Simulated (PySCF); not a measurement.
## Zn2H2O2

The system: Zn2H2O2, a small molecule; neutral, singlet. The structure, one conformer, was relaxed in the gas phase by PBE0-D3(BJ)/def2-SVP. No frequency run checks that it is a minimum.

SMILES: [OH][Zn][O][ZnH]

```csv
atom,x (Å),y (Å),z (Å)
O1,2.321,-0.586,1.126
Zn2,0.994,-0.084,0.066
O3,-0.255,0.536,-0.988
Zn4,-1.988,0.730,-0.770
H5,2.441,-1.539,1.177
H6,-3.491,0.912,-0.634
```

Shieldings: GIAO PBE0/pcSseg-2. Shifts are against computed references at the same level: H TMS (σ 31.24 ppm). Core levels by delta-SCF with SCAN, pcX-2 on the ionised atom and pcseg-1 elsewhere, spin-free X2C; from the vacuum level, for chosen atoms.

Question: Give the NMR and core-level values of the distinct atoms.

Answer: 
```tsv
atoms	bonded to	σ (ppm)	δ (ppm)	core level (eV)
O1	1 Zn + 1 H	353.9	-	1s 537.43
Zn2	2 O	1563.5	-	-
O3	2 Zn	315.0	-	1s 536.20
Zn4	1 O + 1 H	1685.3	-	-
H5	1 O	31.47	-0.23	-
H6	1 Zn	27.81	3.43	-
```

Values are those of this one static structure; atoms that internal rotation interchanges would show their mean in an NMR spectrum.

Question: Which of O1, O3 holds its core electrons tightest, and by how much against the loosest?

Answer: O1 (bonded to 1 Zn + 1 H), by 1.23 eV over O3 (bonded to 2 Zn).

Question: By CAM-B3LYP/def2-SVPD (TDDFT singlets, Tamm-Dancoff triplets), where does absorption start?

Answer: The lowest singlet lies at 5.50 eV (f 0.015), the strongest of the first 6 at 6.26 eV (f 0.086), the lowest triplet at 5.10 eV.

The 3 runs behind this took 3.3 min in all, one thread each of Arm Neoverse V1 on a shared host, launched as `OMP_NUM_THREADS=1 python cluster_run.py task.json out`.
